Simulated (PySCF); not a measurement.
# [ReO2(CN)3]− at several levels of theory

Computed with PySCF 2.14.0 (density fitting, no spin-orbit coupling) at the geometry relaxed with BP86:

```xyz
9
[ReO2(CN)3]− (doublet)
Re   -0.5541    0.0000    0.0000
O    -1.3582    0.0000    1.5374
O    -1.3578    0.0000   -1.5376
C     1.5216   -0.0001   -0.0001
N     2.7019   -0.0001   -0.0003
C    -0.3639    2.1368    0.0001
N    -0.2387    3.3104    0.0002
C    -0.3640   -2.1368    0.0001
N    -0.2385   -3.3103    0.0002
```

```csv
level,basis,state,HOMO (eV),gap (eV),charge on Re1 (e),dipole about the centre of mass (D),largest force component (eV/Å)
BP86,"Re def2-SVP with ECP60, O def2-SVP, C def2-SVP, N def2-SVP",doublet,-2.08,0.69,0.67,2.53,0.01
revPBE,the same,doublet,-1.90,0.73,0.68,2.53,0.22
BP86,"Re def2-TZVP with ECP60, O def2-TZVP, C def2-TZVP, N def2-TZVP",doublet,-2.33,0.69,1.09,2.87,0.92
BP86,"Re x2c-SVPall, O x2c-SVPall, C x2c-SVPall, N x2c-SVPall",doublet,-2.14,0.64,0.21,2.51,0.56
```

HOMO and gap are taken over both spins. Charges are Mulliken's, which hang on the basis. The relaxation used the grid (50, 194), these runs (75, 302) or, all-electron (x2c bases, spin-free X2C Hamiltonian), (99, 590).

**Question.** A further run in the first row's basis gives HOMO (eV) -1.76, gap (eV) 0.68, charge on Re1 (e) 0.64, dipole about the centre of mass (D) 2.49, largest force component (eV/Å) 0.42. Which level was it?
A. TPSSh
B. BLYP
C. TPSS

**Answer.** B. The others give HOMO -2.11 eV (TPSS); -2.75 eV (TPSSh).

Open shells may have lower solutions than the one found.

Run times: 7 timed runs behind this (inputs of 9 atoms) took 9 to 54 s of wall time each (median 20 s), on 4 threads of Arm Neoverse V1. The hosts were shared with other jobs, which can slow a run.
